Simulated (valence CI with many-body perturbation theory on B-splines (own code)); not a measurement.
Pa9+: E2, M1 decay

Method: relativistic CI+MBPT: four valence electrons over a frozen Dirac-Fock core [Xe] 4f14 5d10, radial functions for each j: 7 s, 7 p, 7 d, 7 f, 4 g, 2 h, with the one-electron correlation potential Σ1 (screened to all orders), the two-electron term Σ2, the three-electron term Σ3, Breit, model QED; selected single and double excitations, second order for the rest, scaled by the run's own slope (own B-spline code, finite nucleus).

No measured levels were compared; by estimate levels hold to about 250 cm⁻¹ or 0.2 % of their energy and the worst to 1 %, as in measured heavy ions of charge 2 to 7; those with d or f electrons hold less well. Among the levels kept, up to 350 cm⁻¹ of a level comes from second order outside the variational space, and about a tenth of that is noise between levels of different J, which matters for small intervals. Excitations out of the core, of the other parity, are not computed and may begin above about 64.2 eV (a cautious bound); beyond it only levels of the ground parity were kept, without lifetimes.

Lines 51 to 100 of 116 in falling wavelength, among levels below 517540 cm⁻¹, chosen from the decays that carry over 1 % of a level's rate. Wavelengths and rates use the calculated energies, so an error of 500 cm⁻¹ moves a line at 103.6 nm by 0.52 % and its rate by three times that or more. Electric multipoles are in the length gauge, E1 and E2 with the static RPA response of the core. S is in atomic units (e²a₀⁴ for E2 and M2, e²a₀⁶ for E3), for M1 in squared Bohr magnetons. Weak lines are less certain than strong ones. Lines between different terms over intervals too small for the method are left out, as are lines whose strength nearly cancels.

Levels are named by their leading jj configuration (3d3/2^4 stands for four electrons in 3d with j = 3/2), which in mixed levels can hold well under half, so a name can repeat and another be missing.

```
λ vac (nm)                   Upper                   Lower  Type   A (s⁻¹)  S (a.u.)
     103.6  (5f7/2 6s^2 6p3/2) J=4  (5f7/2 6s^2 6p1/2) J=4    M1  2.29e+03  8.50e-01
     103.6  (5f7/2 6s^2 6p3/2) J=4  (5f7/2 6s^2 6p1/2) J=4    E2  2.89e+02  2.77e+00
     103.3  (5f5/2 6s^2 6p3/2) J=1  (5f5/2 6s^2 6p1/2) J=2    M1  6.52e+03  7.99e-01
     101.8  (5f5/2 6s^2 6p3/2) J=4  (5f5/2 6s^2 6p1/2) J=3    M1  4.26e+03  1.50e+00
     101.8  (5f5/2 6s^2 6p3/2) J=4  (5f5/2 6s^2 6p1/2) J=3    E2  2.65e+02  2.33e+00
     100.9  (5f7/2 6s^2 6p3/2) J=4  (5f7/2 6s^2 6p1/2) J=3    M1  1.78e+03  6.08e-01
     100.9  (5f7/2 6s^2 6p3/2) J=4  (5f7/2 6s^2 6p1/2) J=3    E2  3.70e+02  3.11e+00
     100.8      (5f7/2^2 6s^2) J=4  (5f5/2 6s^2 6p3/2) J=3    E2  6.57e+01  5.50e-01
     99.50  (5f5/2 6s^2 6p3/2) J=2  (5f5/2 6s^2 6p1/2) J=3    M1  1.73e+03  3.17e-01
     99.50  (5f5/2 6s^2 6p3/2) J=2  (5f5/2 6s^2 6p1/2) J=3    E2  1.18e+03  5.14e+00
     98.55      (6s^2 6p3/2^2) J=2  (6s^2 6p1/2 6p3/2) J=1    M1  7.27e+03  1.29e+00
     98.55      (6s^2 6p3/2^2) J=2  (6s^2 6p1/2 6p3/2) J=1    E2  1.03e+03  4.27e+00
     95.97  (5f7/2 6s^2 6p3/2) J=3  (5f5/2 6s^2 6p1/2) J=3    M1  2.32e+02  5.32e-02
     95.46  (5f7/2 6s^2 6p3/2) J=2  (5f7/2 6s^2 6p1/2) J=4    E2  1.48e+03  5.25e+00
     95.32  (5f5/2 6s^2 6p3/2) J=1  (5f5/2 6s^2 6p1/2) J=3    E2  1.71e+03  3.61e+00
     93.14  (5f7/2 6s^2 6p3/2) J=2  (5f7/2 6s^2 6p1/2) J=3    M1  7.94e+03  1.19e+00
     93.14  (5f7/2 6s^2 6p3/2) J=2  (5f7/2 6s^2 6p1/2) J=3    E2  3.27e+02  1.02e+00
     90.68  (5f7/2 6s^2 6p3/2) J=4  (5f5/2 6s^2 6p1/2) J=3    M1  3.51e+03  8.74e-01
     90.68  (5f7/2 6s^2 6p3/2) J=4  (5f5/2 6s^2 6p1/2) J=3    E2  4.55e+02  2.24e+00
     90.05      (6s^2 6p3/2^2) J=0  (6s^2 6p1/2 6p3/2) J=2    E2  4.12e+03  2.18e+00
     84.79      (6s^2 6p3/2^2) J=0  (6s^2 6p1/2 6p3/2) J=1    M1  2.28e+04  5.16e-01
     67.80      (5f5/2^2 6s^2) J=4      (6s^2 6p3/2^2) J=2    E2  4.64e+02  5.34e-01
     62.29      (5f5/2^2 6s^2) J=4  (5f7/2 6s^2 6p1/2) J=4    E2  2.11e+02  1.59e-01
     62.22  (5f5/2 6s^2 6p3/2) J=3  (6s^2 6p1/2 6p3/2) J=2    E2  4.95e+03  2.88e+00
     61.29      (5f5/2^2 6s^2) J=4  (5f7/2 6s^2 6p1/2) J=3    E2  3.90e+02  2.71e-01
     60.23  (5f5/2 6s^2 6p3/2) J=4  (6s^2 6p1/2 6p3/2) J=2    E2  3.81e+03  2.43e+00
     60.21  (5f5/2 5f7/2 6s^2) J=5  (5f7/2 6s^2 6p1/2) J=4    E2  6.76e+03  5.25e+00
     60.16      (5f5/2^2 6s^2) J=4  (5f5/2 6s^2 6p1/2) J=2    E2  5.54e+03  3.51e+00
     59.66  (5f5/2 6s^2 6p3/2) J=3  (6s^2 6p1/2 6p3/2) J=1    E2  3.13e+03  1.48e+00
     59.42  (5f5/2 6s^2 6p3/2) J=2  (6s^2 6p1/2 6p3/2) J=2    E2  3.21e+03  1.06e+00
     59.42  (5f5/2 6s^2 6p3/2) J=2  (6s^2 6p1/2 6p3/2) J=2    M1  2.16e+02  8.41e-03
     59.28  (5f5/2 5f7/2 6s^2) J=5  (5f7/2 6s^2 6p1/2) J=3    E2  2.99e+03  2.15e+00
     59.23  (5f5/2 6s^2 6p1/2) J=2      (6s^2 6p1/2^2) J=0    E2  1.20e+04  3.91e+00
     59.12      (5f5/2^2 6s^2) J=2  (5f7/2 6s^2 6p1/2) J=3    E2  1.77e+03  5.72e-01
     58.61  (5f5/2 5f7/2 6s^2) J=3  (5f7/2 6s^2 6p1/2) J=4    E2  3.19e+03  1.38e+00
     58.38  (5f5/2 5f7/2 6s^2) J=4  (5f7/2 6s^2 6p1/2) J=4    E2  4.52e+03  2.46e+00
     58.37      (5f7/2^2 6s^2) J=6  (5f7/2 6s^2 6p1/2) J=4    E2  2.71e+03  2.13e+00
     58.15  (5f7/2 6s^2 6p3/2) J=3  (6s^2 6p1/2 6p3/2) J=2    E2  4.76e+02  1.98e-01
     58.06      (5f5/2^2 6s^2) J=2  (5f5/2 6s^2 6p1/2) J=2    E2  1.26e+04  3.70e+00
     57.91  (5f5/2 6s^2 6p3/2) J=1  (6s^2 6p1/2 6p3/2) J=2    E2  1.11e+03  1.93e-01
     57.91  (5f5/2 6s^2 6p3/2) J=1  (6s^2 6p1/2 6p3/2) J=2    M1  2.38e+02  5.13e-03
     57.72  (5f5/2 5f7/2 6s^2) J=3  (5f7/2 6s^2 6p1/2) J=3    E2  8.03e+03  3.21e+00
     57.50  (5f5/2 5f7/2 6s^2) J=4  (5f7/2 6s^2 6p1/2) J=3    E2  5.25e+03  2.65e+00
     57.38      (5f5/2^2 6s^2) J=4  (5f5/2 6s^2 6p1/2) J=3    E2  1.30e+04  6.50e+00
     57.09  (5f5/2 6s^2 6p3/2) J=2  (6s^2 6p1/2 6p3/2) J=1    E2  6.20e+03  1.68e+00
     56.50  (5f5/2 5f7/2 6s^2) J=4  (5f5/2 6s^2 6p1/2) J=2    E2  4.01e+02  1.85e-01
     56.16  (5f7/2 6s^2 6p3/2) J=4  (6s^2 6p1/2 6p3/2) J=2    E2  3.38e+03  1.52e+00
     56.07      (5f7/2^2 6s^2) J=4  (5f7/2 6s^2 6p1/2) J=4    E2  1.59e+02  7.10e-02
     55.69  (5f5/2 6s^2 6p3/2) J=1  (6s^2 6p1/2 6p3/2) J=1    E2  9.97e+03  1.43e+00
     55.46      (5f5/2^2 6s^2) J=2  (5f5/2 6s^2 6p1/2) J=3    E2  4.62e+03  1.08e+00
```

Timing: the calculation behind this needed 5.3 min (wall time) on one thread of Intel Xeon at 2.3 GHz. The host was shared, so the time is rough.
